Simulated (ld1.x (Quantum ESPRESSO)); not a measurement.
## PBEsol ultrasoft dataset for berkelium (Bk), fully relativistic all-electron reference.

ld1.x (Quantum ESPRESSO) 7.5 input, shortened:

```
&input
   title='Bk', zed=97., rel=2, dft='PBESOL', iswitch=3,
   config='[Rn] 5f9 6d0 7s1.5 7p0', rel_dist='average'
 /
 &inputp
   pseudotype=3, tm=.true., lloc=-1, rcloc=0.90,
   nlcc=.false.,
   which_augfun='PSQ', rmatch_augfun_nc=.true.
 /
8
6S  1  0   2.00   0.00  1.70  2.00  0.0
7S  2  0   1.50   0.00  1.70  2.00  0.0
6P  2  1   6.00   0.00  2.20  2.30  0.0
7P  3  1   0.00   0.00  2.20  2.30  0.0
6D  3  2   0.00   0.00  3.90  4.40  0.0
6D  3  2   0.00   0.10  3.90  4.40  0.0
5F  4  3   9.00   0.00  0.80  1.05  0.0
5F  4  3   0.00   0.30  0.80  1.05  0.0
 &test
   configts(1)='5f9 6s2 6p6 6d0 7s1.5 7p0'
 /
```

Open shells are filled in proportion to 2j + 1 (rel_dist='average').

All-electron outer shells of the reference configuration (PBEsol, scalar-relativistic, ld1.x):

```json
{"shell": "5p", "level (eV)": "-255.37", "outermost node (bohr)": "0.37", "outermost maximum (bohr)": "0.64"}
{"shell": "5d", "level (eV)": "-124.45", "outermost node (bohr)": "0.39", "outermost maximum (bohr)": "0.71"}
{"shell": "6s", "level (eV)": "-57.68", "outermost node (bohr)": "0.70", "outermost maximum (bohr)": "1.21"}
{"shell": "6p", "level (eV)": "-26.93", "outermost node (bohr)": "0.80", "outermost maximum (bohr)": "1.47"}
{"shell": "5f", "level (eV)": "-6.73", "outermost node (bohr)": "0.39", "outermost maximum (bohr)": "0.89"}
{"shell": "7s", "level (eV)": "-6.53", "outermost node (bohr)": "1.59", "outermost maximum (bohr)": "3.24"}
{"shell": "6d", "level (eV)": "-3.61", "outermost node (bohr)": "0.96", "outermost maximum (bohr)": "2.34"}
{"shell": "7p", "level (eV)": "-2.86", "outermost node (bohr)": "2.06", "outermost maximum (bohr)": "4.65"}
```

Is a potential produced?

No. ld1.x (Quantum ESPRESSO) 7.5 stopped with "chargeps: negative rho": the spherical valence density built from the smooth waves and the augmentation charge turned negative at some radius.

The calculation behind this lasted 1.3 s of wall time on one thread (processor not recorded).
